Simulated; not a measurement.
# Molecular dynamics of BH4ISi

Input file:

```yaml
crystal:
  periodic: [false, false, false]
  atoms:
    - { symbol: Si, position_ang: [-0.705803, 0.49187, -0.213655] }
    - { symbol: B, position_ang: [0.854923, -0.537921, 0.548286] }
    - { symbol: I, position_ang: [2.024391, -1.744446, -0.757582] }
    - { symbol: H, position_ang: [-1.664588, -0.458318, -0.88643] }
    - { symbol: H, position_ang: [-0.206871, 1.451155, -1.265727] }
    - { symbol: H, position_ang: [-1.461882, 1.277771, 0.825353] }
    - { symbol: H, position_ang: [1.22123, -0.548112, 1.704055] }
basis:
  gaussian: { orbitals: def2-SVP }
hamiltonian:
  xc: pbe
  dispersion: d4
md:
  timestep: 0.5
  n_steps: 150
  ensemble: nvt_nose_hoover
  temperature: 200.0
  initial_velocities: maxwell_boltzmann
  seed: 28365
  nose_hoover: { tau: 50.0, chain_length: 5 }
```

Launched with:

```bash
$ dft run input.yaml --threads 1 --pin off --max-ram 2048MiB --backend cpu --events-out ev --progress --plain --runs-dir out
```

It starts from a relaxed structure.

Output, in part (step lines, the closing report, with atoms numbered from 0):

```
md step     0: t =     0.00 fs  T =   200.0 K  F+E_penalty+E_count = -16710.91319262 eV  E_kin = 0.129260 eV  conserved = -16710.78393262 eV  (25 SCF iters)
[... lines left out ...]
Total energy: -16710.81580927 eV, -614.1111539929 hartree
Atom 0 at    -0.654257     0.478070    -0.226948 Å, force    -0.994028    -0.533743    -0.191885 eV/Å
Atom 1 at     0.763215    -0.683081     0.561662 Å, force     0.399290    -0.302665     1.354259 eV/Å
Atom 2 at     2.022155    -1.725068    -0.756360 Å, force     0.304738    -0.264582    -0.341676 eV/Å
Atom 3 at    -1.991562    -0.344963    -0.085020 Å, force     0.730351     0.487651    -0.067016 eV/Å
Atom 4 at    -0.456507     0.752552    -1.697884 Å, force     0.042968    -0.062604     0.085680 eV/Å
Atom 5 at    -0.861283     1.783965     0.457686 Å, force    -0.031386     0.236383     0.229864 eV/Å
Atom 6 at     1.026015    -0.967468     1.775503 Å, force    -0.451933     0.439560    -1.069226 eV/Å
Dipole moment:     0.055984    -0.003567     0.011755 e Å
```

The steps, from the saved trajectory:

```tsv
time (fs)	T (K)	potential energy less start (eV)	conserved less start (meV/atom)
0.0	200	0.000	0.00
2.5	118	0.054	0.09
5.0	127	0.048	0.04
7.5	122	0.051	0.04
10.0	63	0.090	0.09
12.5	109	0.060	0.04
15.0	122	0.053	0.06
17.5	138	0.044	0.04
20.0	132	0.049	0.06
22.5	117	0.060	0.07
25.0	134	0.051	0.04
27.5	89	0.082	0.09
30.0	134	0.054	0.06
32.5	173	0.032	0.03
35.0	106	0.078	0.11
37.5	179	0.033	0.03
40.0	163	0.048	0.04
42.5	94	0.095	0.11
45.0	159	0.056	0.03
47.5	126	0.082	0.08
50.0	134	0.080	0.09
52.5	189	0.049	0.03
55.0	159	0.074	0.10
57.5	162	0.076	0.05
60.0	108	0.116	0.11
62.5	149	0.093	0.07
65.0	171	0.085	0.05
67.5	144	0.107	0.15
70.0	283	0.023	0.01
72.5	218	0.074	0.11
75.0	190	0.097	0.13
```

All steps were run. The conserved energy stayed within 0.16 meV per atom of its start (net change 0.13 meV per atom), so the integration is sound. The mean temperature of the second half is 18 % below the set value. A run of 0.075 ps of so small a system gives no equilibrium averages.

The same pairs are bonded in the first frame and the last. Pairs count as bonded within 1.25 times the sum of covalent radii (0.12 Å more for H–H).

Last frame:

```xyz
7
Properties=species:S:1:pos:R:3
Si -0.654 0.478 -0.227
B 0.763 -0.683 0.562
I 2.022 -1.725 -0.756
H -1.992 -0.345 -0.085
H -0.457 0.753 -1.698
H -0.861 1.784 0.458
H 1.026 -0.968 1.776
```

The run took 5.4 min on 1 thread of Arm Neoverse V1, with other jobs on the host, peak memory 0.14 GiB.
